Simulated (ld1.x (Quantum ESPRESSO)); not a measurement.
**Building the ultrasoft potential for Tb (Z = 65) (PBE, scalar-relativistic).**

ld1.x (Quantum ESPRESSO) 7.5 was run on this input:

```
&input
   title='Tb', zed=65., rel=1, dft='PBE', iswitch=3,
   config='[Xe] 4f9 5d0 6s2 6p0',
   nld=4, rlderiv=4.35, eminld=-2.0, emaxld=5.0, deld=0.02
 /
 &inputp
   pseudotype=3, tm=.true., lloc=-1, rcloc=2.75,
   nlcc=.false.,
   file_pseudopw='Tb.UPF', file_wfcaegen='ae.wfc', file_wfcncgen='nc.wfc', file_beta='beta', file_chi='chi', file_wfcusgen='us.wfc'
 /
8
6S  1  0   2.00   0.00  2.80  3.15  0.0
6S  1  0   0.00   0.05  2.80  3.15  0.0
6P  2  1   0.00   0.00  3.80  4.00  0.0
6P  2  1   0.00   0.65  3.80  4.00  0.0
5D  3  2   0.00   0.00  2.90  3.75  0.0
5D  3  2   0.00   1.50  2.90  3.75  0.0
4F  4  3   9.00   0.00  1.00  1.20  0.0
4F  4  3   0.00   0.90  1.00  1.20  0.0
 &test
   configts(1)='4f9 5d0 6s2 6p0'
 /
```

Command:

```bash
ld1.x < Tb.in > Tb.out
```

Resulting log (shortened: banner, matrices, multipoles, cross overlaps and the repeated all-electron block are left out):

```
[... start of the log left out ...]

       Warning: n=4, l=3 expected 0 nodes, found 1
       Setting wfc to zero for this iteration
       (This warning will only be printed once per wavefunction)

       Zero norm: self consistency problem; state:  1 (l=  3, j=0.0)
       Zero norm: self consistency problem; state:  3 (l=  0, j=0.0)
       Zero norm: self consistency problem; state:  1 (l=  3, j=0.0)
       Zero norm: self consistency problem; state:  3 (l=  0, j=0.0)
       Zero norm: self consistency problem; state:  1 (l=  3, j=0.0)
       Zero norm: self consistency problem; state:  3 (l=  0, j=0.0)
       Zero norm: self consistency problem; state:  1 (l=  3, j=0.0)
       Zero norm: self consistency problem; state:  3 (l=  0, j=0.0)
       Zero norm: self consistency problem; state:  1 (l=  3, j=0.0)
       Zero norm: self consistency problem; state:  3 (l=  0, j=0.0)
       Zero norm: self consistency problem; state:  1 (l=  3, j=0.0)
       Zero norm: self consistency problem; state:  3 (l=  0, j=0.0)
       Zero norm: self consistency problem; state:  1 (l=  3, j=0.0)
       Zero norm: self consistency problem; state:  3 (l=  0, j=0.0)
       Zero norm: self consistency problem; state:  1 (l=  3, j=0.0)
       Zero norm: self consistency problem; state:  3 (l=  0, j=0.0)
       Zero norm: self consistency problem; state:  1 (l=  3, j=0.0)
       Zero norm: self consistency problem; state:  3 (l=  0, j=0.0)
       Zero norm: self consistency problem; state:  1 (l=  3, j=0.0)
       Zero norm: self consistency problem; state:  3 (l=  0, j=0.0)
       Zero norm: self consistency problem; state:  1 (l=  3, j=0.0)
       Zero norm: self consistency problem; state:  3 (l=  0, j=0.0)
       Zero norm: self consistency problem; state:  1 (l=  3, j=0.0)
       Zero norm: self consistency problem; state:  3 (l=  0, j=0.0)

 %%%%%%%%%%%%%%%%%%%%%%%%%%%%%%%%%%%%%%%%%%%%%%%%%%%%%%%%%%%%%%%%%%%%%%%%%%%%%%
     Error in routine run_pseudo (1):
     Errors in PS-KS equation
 %%%%%%%%%%%%%%%%%%%%%%%%%%%%%%%%%%%%%%%%%%%%%%%%%%%%%%%%%%%%%%%%%%%%%%%%%%%%%%

     stopping ...
```

The run stopped because the pseudo-atom solver did not find the valence states with the expected number of nodes, which is the usual sign of a ghost state.

The run took about 0.66 s on one core of a shared server CPU.
